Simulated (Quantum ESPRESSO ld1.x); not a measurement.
The numbers below are computed, except where a source is named.
Po4+, configuration [Hg] (the NIST ground configuration).

Code: ld1.x of Quantum ESPRESSO 7.5. Model: scalar-relativistic Kohn-Sham, PBE, spin-unpolarised, spherical densities, point nucleus.

Energy parts (eV):
part                      energy
total                  -603808.3
kinetic                 687722.4
electron-nucleus      -1508250.9
Hartree                 227648.4
exchange-correlation    -10928.4

Orbitals (lengths in bohr, moments of r in powers of bohr; r(90%) holds 90 % of the orbital's charge):
orbital  occ.  eigenvalue (eV)  r(90%)   <1/r>      <r>      <r^2>
1s          2         -93332.0  0.0285   105.4  0.01553  0.0003351
2s          2         -16878.1   0.102   24.76  0.06536   0.005069
2p          6         -14398.4  0.0974   21.54  0.05968   0.004359
3s          2         -4127.42   0.247   9.170   0.1687    0.03256
3p          6         -3421.70   0.256   8.241   0.1711    0.03395
3d         10         -2725.21   0.240   7.718   0.1551    0.02815
4s          2         -991.385   0.530   3.961   0.3700     0.1544
4p          6         -760.280   0.572   3.546   0.3954     0.1775
4d         10         -499.902   0.615   3.193   0.4142     0.1978
4f         14         -214.087   0.676   2.815   0.4289     0.2189
5s          2         -212.628    1.15   1.694   0.8088     0.7321
5p          6         -146.836    1.32   1.455   0.9194     0.9511
5d         10         -73.4768    1.71   1.131    1.156      1.529
6s          2         -53.8530    2.67  0.6850    1.883      3.950

The highest occupied level is 6s at -53.853 eV. For comparison, the ionisation energy in NIST's Atomic Spectra Database is 57 eV (theoretical). In exact Kohn-Sham theory the highest level is minus the ionisation energy, but local and semilocal functionals leave it too shallow, through self-interaction and a potential that decays too fast; potentials with the right tail come closer. Summed over all electrons, <r^2> = 37.37 bohr^2, which gives a Langevin (diamagnetic) susceptibility term of -29.6 x 10^-6 cm^3/mol.

Beside tabulated values, note that scalar-relativistic runs lack spin-orbit coupling.

The calculation behind this took 1.9 s of wall time on one thread (processor not recorded).
